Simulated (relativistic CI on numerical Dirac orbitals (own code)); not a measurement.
Level scheme of Hs⁷⁹⁺

These numbers are calculated, not measured: Dirac-Coulomb-Breit CI, separate exchange-only KLI orbitals for each configuration, QED by a radiative potential, unscaled Slater integrals (own radial code, finite nucleus).

Configuration list (outside the closed core [Ar]): 3d10 4s, 3d10 4p, 3d10 4d, 3d10 4f, 3d10 5s, 3d10 5p, 3d10 5d, 3d10 5f, 3d9 4s2, 3d10 5g, 3d9 4p2, 3d8 4s 4p2, 3d10 6s, 3d9 4p 4d, 3d9 4s 4p, 3d10 6p. Levels of other configurations are missing.

The lowest level is 3d10 4s 2S_1/2, with 100 % of that term; Hund's rules for 3d10 4s give 2S with J = 1/2, in agreement.

```csv
No.,Configuration,Term,J,E (eV),%,Lifetime (s),jj configuration (%)
1,3d10 4s,2S,1/2,0.00,100,,4s (100)
2,3d10 4p,2P°,1/2,196.25,100,7.87e-12,4p1/2 (100)
3,3d10 4p,2P°,3/2,987.36,100,5.74e-14,4p3/2 (100)
4,3d10 4d,2D,3/2,1258.02,100,4.86e-14,4d3/2 (100)
5,3d10 4d,2D,5/2,1405.25,100,5.73e-13,4d5/2 (100)
6,3d10 4f,2F°,5/2,1680.70,100,7.98e-13,4f5/2 (100)
7,3d10 4f,2F°,7/2,1727.67,100,1.71e-12,4f7/2 (100)
8,3d10 5s,2S,1/2,2930.04,100,1.04e-14,5s (100)
9,3d10 5p,2P°,1/2,3026.11,100,1.12e-14,5p1/2 (100)
10,3d10 5p,2P°,3/2,3403.99,100,3.25e-14,5p3/2 (100)
11,3d10 5d,2D,3/2,3535.49,100,2.56e-14,5d3/2 (100)
12,3d10 5d,2D,5/2,3608.34,100,1.70e-14,5d5/2 (100)
13,3d9 4s2,2D,5/2,3694.38,100,1.33e-11,3d5/2^5 (100)
14,3d10 5f,2F°,5/2,3732.41,100,9.17e-15,5f5/2 (100)
15,3d10 5f,2F°,7/2,3758.27,100,9.12e-15,5f7/2 (100)
16,3d10 5g,2G,7/2,3827.21,100,5.17e-15,5g7/2 (100)
17,3d10 5g,2G,9/2,3839.25,100,5.27e-15,5g9/2 (100)
18,3d9 4s 4p,4D°,5/2,3866.11,29,4.08e-11,3d5/2^5 4s 4p1/2 (100)
19,3d9 4s 4p,2F°,7/2,3880.29,43,1.65e-11,3d5/2^5 4s 4p1/2 (100)
20,3d9 4s 4p,2F°,5/2,3881.83,37,8.22e-12,3d5/2^5 4s 4p1/2 (100)
21,3d9 4s 4p,2P°,3/2,3883.32,39,6.62e-12,3d5/2^5 4s 4p1/2 (100)
22,3d9 4p2,2D,5/2,4086.90,37,3.24e-12,3d5/2^5 4p1/2^2 (100)
23,3d9 4s2,2D,3/2,4093.98,100,4.06e-12,3d3/2^3 3d5/2^6 (100)
24,3d9 4s 4p,4F°,3/2,4266.06,64,9.56e-14,3d3/2^3 3d5/2^6 4s 4p1/2 (100)
25,3d9 4s 4p,2F°,5/2,4280.12,40,7.14e-12,3d3/2^3 3d5/2^6 4s 4p1/2 (100)
26,3d9 4s 4p,2P°,3/2,4284.23,29,1.75e-14,3d3/2^3 3d5/2^6 4s 4p1/2 (100)
27,3d9 4s 4p,4D°,1/2,4285.74,52,1.51e-14,3d3/2^3 3d5/2^6 4s 4p1/2 (100)
28,3d10 6s,2S,1/2,4400.30,100,1.22e-14,6s (100)
29,3d10 6p,2P°,1/2,4453.73,100,1.28e-14,6p1/2 (100)
30,3d9 4p2,2D,3/2,4488.67,43,1.92e-14,3d3/2^3 3d5/2^6 4p1/2^2 (100)
31,3d9 4s 4p,4F°,9/2,4659.51,100,3.57e-10,3d5/2^5 4s 4p3/2 (100)
32,3d10 6p,2P°,3/2,4663.19,98,4.16e-14,6p3/2 (98)
33,3d9 4s 4p,2D°,5/2,4666.99,42,2.07e-12,3d5/2^5 4s 4p3/2 (100)
34,3d9 4s 4p,2D°,3/2,4667.84,35,3.53e-14,3d5/2^5 4s 4p3/2 (98)
35,3d9 4s 4p,4D°,7/2,4668.38,57,8.57e-12,3d5/2^5 4s 4p3/2 (100)
36,3d9 4s 4p,2P°,1/2,4669.76,80,1.67e-14,3d5/2^5 4s 4p3/2 (100)
37,3d9 4s 4p,2F°,7/2,4691.98,72,4.20e-14,3d5/2^5 4s 4p3/2 (100)
38,3d9 4s 4p,2P°,3/2,4693.91,67,1.69e-14,3d5/2^5 4s 4p3/2 (100)
39,3d9 4s 4p,2D°,5/2,4697.13,64,4.17e-14,3d5/2^5 4s 4p3/2 (100)
40,3d9 4p2,4D,7/2,4868.24,46,5.57e-14,3d5/2^5 4p1/2 4p3/2 (100)
41,3d9 4p2,2D,3/2,4873.17,32,2.56e-14,3d5/2^5 4p1/2 4p3/2 (100)
42,3d9 4p2,2F,5/2,4874.58,45,5.55e-14,3d5/2^5 4p1/2 4p3/2 (100)
43,3d9 4p2,2G,9/2,4875.76,66,5.88e-14,3d5/2^5 4p1/2 4p3/2 (100)
44,3d9 4p2,2P,3/2,4880.21,51,1.71e-14,3d5/2^5 4p1/2 4p3/2 (100)
45,3d9 4p2,2D,5/2,4881.15,61,5.80e-14,3d5/2^5 4p1/2 4p3/2 (100)
46,3d9 4p2,2P,1/2,4881.20,52,1.27e-14,3d5/2^5 4p1/2 4p3/2 (100)
47,3d9 4p2,2F,7/2,4883.63,72,5.80e-14,3d5/2^5 4p1/2 4p3/2 (100)
48,3d9 4s 4p,4P°,1/2,5058.18,83,5.72e-13,3d3/2^3 3d5/2^6 4s 4p3/2 (100)
49,3d9 4s 4p,4D°,3/2,5064.03,41,2.35e-13,3d3/2^3 3d5/2^6 4s 4p3/2 (100)
50,3d9 4s 4p,2F°,7/2,5064.09,54,1.09e-11,3d3/2^3 3d5/2^6 4s 4p3/2 (100)
51,3d9 4s 4p,4D°,5/2,5067.34,40,3.79e-12,3d3/2^3 3d5/2^6 4s 4p3/2 (100)
52,3d9 4s 4p,2P°,1/2,5090.49,72,3.54e-14,3d3/2^3 3d5/2^6 4s 4p3/2 (100)
53,3d9 4s 4p,2F°,5/2,5092.53,67,4.21e-14,3d3/2^3 3d5/2^6 4s 4p3/2 (100)
54,3d9 4s 4p,2D°,3/2,5095.94,62,3.98e-14,3d3/2^3 3d5/2^6 4s 4p3/2 (100)
55,3d9 4p 4d,4P°,1/2,5117.19,57,,3d5/2^5 4p1/2 4d3/2 (100)
56,3d9 4p 4d,4D°,3/2,5121.70,36,,3d5/2^5 4p1/2 4d3/2 (100)
57,3d9 4p 4d,2H°,9/2,5122.67,40,,3d5/2^5 4p1/2 4d3/2 (100)
58,3d9 4p 4d,4F°,5/2,5127.16,32,,3d5/2^5 4p1/2 4d3/2 (100)
59,3d9 4p 4d,4G°,7/2,5128.11,28,,3d5/2^5 4p1/2 4d3/2 (100)
60,3d9 4p 4d,2P°,3/2,5153.89,32,,3d5/2^5 4p1/2 4d3/2 (100)
61,3d9 4p 4d,2F°,7/2,5155.21,37,,3d5/2^5 4p1/2 4d3/2 (100)
62,3d9 4p 4d,2D°,5/2,5160.43,32,,3d5/2^5 4p1/2 4d3/2 (100)
63,3d9 4p2,4D,1/2,5265.08,80,4.96e-14,3d3/2^3 3d5/2^6 4p1/2 4p3/2 (100)
64,3d9 4p2,4F,3/2,5271.70,42,4.49e-14,3d3/2^3 3d5/2^6 4p1/2 4p3/2 (100)
65,3d9 4p2,4F,5/2,5272.96,55,2.27e-14,3d3/2^3 3d5/2^6 4p1/2 4p3/2 (100)
66,3d9 4p2,2G,7/2,5276.04,60,5.88e-14,3d3/2^3 3d5/2^6 4p1/2 4p3/2 (100)
67,3d9 4p2,2P,1/2,5280.56,42,1.11e-14,3d3/2^3 3d5/2^6 4p1/2 4p3/2 (100)
68,3d9 4p2,2F,5/2,5283.66,52,1.65e-14,3d3/2^3 3d5/2^6 4p1/2 4p3/2 (100)
69,3d9 4p 4d,2P°,1/2,5284.80,48,,3d5/2^5 4p1/2 4d5/2 (100)
70,3d9 4p 4d,4F°,9/2,5284.89,57,,3d5/2^5 4p1/2 4d5/2 (100)
```

Energies count from the lowest computed level; ° marks odd parity; lifetimes are radiative, by E1, M1, E2, M2 decay to levels of this space only; some are left blank where a channel outside the calculation adds to the decay or the decay crosses a small, uncertain gap. Filled j subshells are mostly left out of the jj labels.

The mean weight of the leading LS term, summed over parents, in these 70 levels is 66 %, and that of the leading jj configuration (from the same eigenvectors) 100 %, so jj coupling describes them better and the LS labels are nominal.

At this charge energies of transitions that change n are usually good to better than 1 %, and those within a shell (Δn = 0) to a few per cent.

LS names give the leading component of a level, which can be under half, so a name can repeat, a term be missing and a line seem to break the LS rules.

The calculation behind this needed 1 s (wall time) on one thread (processor not recorded).
